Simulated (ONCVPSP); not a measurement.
**Building the ONCV potential for Te (PBE, fully relativistic).**

ONCVPSP 4.0.1 input, shortened (lines: element, Z, core and valence counts, functional; n l f; lmax; l rc ep ncon nbas qcut; lloc lpopt rc5 dvloc0; l nproj debl; icmod fcfact rcfact), PBE, fully relativistic:

```
  Te 52.00    7    4        4      upf
    1    0    2.00
    2    0    2.00
    2    1    6.00
    3    0    2.00
    3    1    6.00
    3    2   10.00
    4    0    2.00
    4    1    6.00
    4    2   10.00
    5    0    2.00
    5    1    3.50
    2
    0    1.35    0.00    5    8    6.30
    1    1.30    0.00    4    7   11.30
    2    1.10    0.00    5   10   16.30
    4    5    0.75    6.00
    0    2    2.20
    1    2    1.80
    2    3    2.80
    0    0.00    0.00
```

Open shells are filled in proportion to 2j + 1.

All-electron outer shells of the reference configuration (PBE, scalar-relativistic, ld1.x):

```json
{"shell": "3d", "level (eV)": "-564.41", "outermost node (bohr)": "–", "outermost maximum (bohr)": "0.24"}
{"shell": "4s", "level (eV)": "-168.73", "outermost node (bohr)": "0.38", "outermost maximum (bohr)": "0.70"}
{"shell": "4p", "level (eV)": "-118.75", "outermost node (bohr)": "0.38", "outermost maximum (bohr)": "0.74"}
{"shell": "4d", "level (eV)": "-45.98", "outermost node (bohr)": "0.36", "outermost maximum (bohr)": "0.81"}
{"shell": "5s", "level (eV)": "-19.14", "outermost node (bohr)": "0.91", "outermost maximum (bohr)": "1.80"}
{"shell": "5p", "level (eV)": "-9.69", "outermost node (bohr)": "1.00", "outermost maximum (bohr)": "2.14"}
```

Problem. Does the generator finish with these settings?

Solution. No. ONCVPSP 4.0.1 stopped with "optimize: ERROR ps0norm > uunorm, code will stop": the continuity conditions at rc already need more norm inside rc than the all-electron wave has, so norm conservation cannot be met. It happened in the s channel.

Time and hardware: the ONCVPSP run behind this lasted 0.39 s of wall time on one thread (processor not recorded).
